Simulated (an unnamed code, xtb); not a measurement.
**C3H9PSi2: 4 structures ranked**

4 gas-phase structures of C3H9PSi2, from a drawn sample of its isomers (lower ones may exist). Each was relaxed with GFN2-xTB; where two conformers were screened, the lower at r2SCAN-D4/def2-SVP is listed:

A. `[SiH3]C#CC[SiH2]P`, a singlet
B. `CC1=C[SiH2]P[SiH2]1`, a singlet
C. `CC#C[SiH2]P[SiH3]`, a singlet
D. `C[Si@@H]1C=C[SiH2]P1`, a singlet

Q: Estimate their order in r2SCAN-D4/def2-SVP energy at these geometries, lowest first.

A: Calculated order at r2SCAN-D4/def2-SVP: D (0.0), B (6.3), C (39.5), A (47.9) kcal/mol.

Energies above the lowest of each column, in kcal/mol; the last columns are at B3LYP/def2-SVP geometries and were run for some of them only (a dash: not run or not comparable):

| structure | GFN2-xTB | HF/STO-3G | r2SCAN-D4/def2-SVP | B3LYP/def2-SVP | CCSD(T)/def2-SVP + ΔMP2/def2-TZVPP |
| --- | --- | --- | --- | --- | --- |
| D | 10.5 | 0.0 | 0.0 | 0.0 | 0.0 |
| B | 0.0 | 7.6 | 6.3 | 5.6 | 7.3 |
| C | 18.2 | 46.9 | 39.5 | 33.4 | 37.4 |
| A | 26.6 | 51.4 | 47.9 | – | – |

CCSD(T)/def2-SVP + ΔMP2/def2-TZVPP puts D lowest of those it was run on; GFN2-xTB picks B. Flexible structures stand in one conformer each, not always the lowest. C keeps a small imaginary mode. Frequencies (GFN2-xTB) were run for B, C, D alone. The ΔMP2 step shifts differences by up to 3.0 kcal/mol, which makes them less sure. ΔMP2 is the change of the MP2 energy from the smaller to the larger basis.

Over these structures GFN2-xTB departs from r2SCAN-D4/def2-SVP by 11.7 kcal/mol on average once a common shift is removed. The r2SCAN-D4/def2-SVP energy: about 1.9 s on a shared host (unnamed code).

Hardware for the timed runs behind this: 4 threads of Arm Neoverse V1. The machines were shared with other jobs.
